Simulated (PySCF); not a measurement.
Job file and geometry (Å, from GFN2-xTB) of an NMR shielding run on SMILES C[C@@H]([SiH3])C[Se][SiH3], C₃H₁₂SeSi₂, GIAO PBE0/pcSseg-1 NMR shielding, non-relativistic, gas phase in PySCF 2.14.0, density-fitted response routines; density fitting, a coarse starting grid and PySCF grid level 2 are the driver's defaults:

```
$ OMP_NUM_THREADS=1 python probes_run.py task.json out

{"job": {"kind": "nmr", "xc": "PBE0", "basis": "pcSseg-1"}, "charge": 0, "multiplicity": 1}
C     -1.520828    -1.297488     0.643691
C     -1.068946    -0.279833    -0.397046
Si    -2.227189     1.242983    -0.427588
C      0.353335     0.168543    -0.144290
Se     1.695064    -1.302333    -0.333250
Si     3.519970    -0.043831     0.128471
H     -1.511483    -0.860408     1.640906
H     -2.527042    -1.650499     0.429231
H     -0.848597    -2.157775     0.643531
H     -1.101708    -0.762731    -1.380841
H     -1.786583     2.160507    -1.479157
H     -2.158748     1.916047     0.871034
H     -3.589118     0.782897    -0.690795
H      0.664258     0.931345    -0.860625
H      0.474604     0.557705     0.868348
H      3.574113     1.074730    -0.811126
H      3.401491     0.473281     1.490930
H      4.648648    -0.946824    -0.023074
```

Question: Write the output of this run.

Answer: 
```
coarse grid: 65360 points
cycle   1  E = -3101.0740047485  dE = -8.275e-01  |g| = 7.083e-01  |ddm| = 3.796e+00
cycle   2  E = -3101.0715251522  dE =  2.480e-03  |g| = 4.778e-01  |ddm| = 6.879e-01
cycle   3  E = -3101.1032776746  dE = -3.175e-02  |g| = 1.644e-01  |ddm| = 5.141e-01
cycle   4  E = -3101.1102581559  dE = -6.980e-03  |g| = 3.790e-02  |ddm| = 1.906e-01
cycle   5  E = -3101.1105661275  dE = -3.080e-04  |g| = 1.099e-02  |ddm| = 4.236e-02
cycle   6  E = -3101.1105967678  dE = -3.064e-05  |g| = 1.768e-03  |ddm| = 1.091e-02
cycle   7  E = -3101.1105972670  dE = -4.991e-07  |g| = 5.885e-04  |ddm| = 2.146e-03
final grid: 135016 points
cycle   8  E = -3101.1105718256  dE = -3.793e-08  |g| = 7.366e-04  |ddm| = 2.543e-03
cycle   9  E = -3101.1105717549  dE =  7.071e-08  |g| = 9.554e-04  |ddm| = 1.566e-03
cycle  10  E = -3101.1105719393  dE = -1.844e-07  |g| = 7.103e-05  |ddm| = 8.623e-04
cycle  11  E = -3101.1105719407  dE = -1.347e-09  |g| = 1.498e-05  |ddm| = 8.679e-05
cycle  12  E = -3101.1105719407  dE = -6.321e-11  |g| = 3.225e-06  |ddm| = 1.777e-05
converged SCF energy = -3101.1105719407

GIAO shielding tensors (ppm)
atom      isotropic    diamagn.    paramagn.     s11        s22        s33       span
  0 C      167.621     247.567     -79.946    155.030    162.918    184.915     29.885
  1 C      165.513     249.591     -84.078    156.746    163.059    176.735     19.989
  2 Si     409.957     880.312    -470.355    376.070    383.316    470.486     94.416
  3 C      146.779     252.325    -105.546    110.971    158.304    171.062     60.091
  4 Se    2054.055    3001.966    -947.912   1637.802   1870.278   2654.084   1016.281
  5 Si     409.444     879.897    -470.454    362.202    402.337    463.792    101.591
  6 H       31.023      30.916       0.106     27.878     28.162     37.028      9.150
  7 H       30.487      29.676       0.811     25.628     27.866     37.967     12.340
  8 H       29.625      30.542      -0.917     22.921     31.614     34.339     11.419
  9 H       30.426      32.408      -1.982     26.197     29.703     35.378      9.181
 10 H       27.870      29.573      -1.703     24.045     26.206     33.359      9.314
 11 H       28.143      29.584      -1.441     24.881     26.632     32.916      8.035
 12 H       27.819      29.221      -1.401     24.071     25.621     33.767      9.696
 13 H       28.715      34.407      -5.692     20.353     30.561     35.233     14.880
 14 H       29.257      34.567      -5.310     22.355     30.062     35.353     12.999
 15 H       27.067      29.095      -2.029     22.696     25.010     33.495     10.799
 16 H       27.095      29.085      -1.990     22.500     25.105     33.679     11.179
 17 H       27.102      28.344      -1.242     23.025     24.303     33.978     10.954
```

Relativistic effects, spin–orbit coupling among them, are left out; they matter for Se and for the light atoms bonded to it.

Size and cost of the density-fitted run: 200 basis functions, 49 s wall time on 1 thread of an Arm Neoverse V2, shared host; peak memory 0.88 GiB.
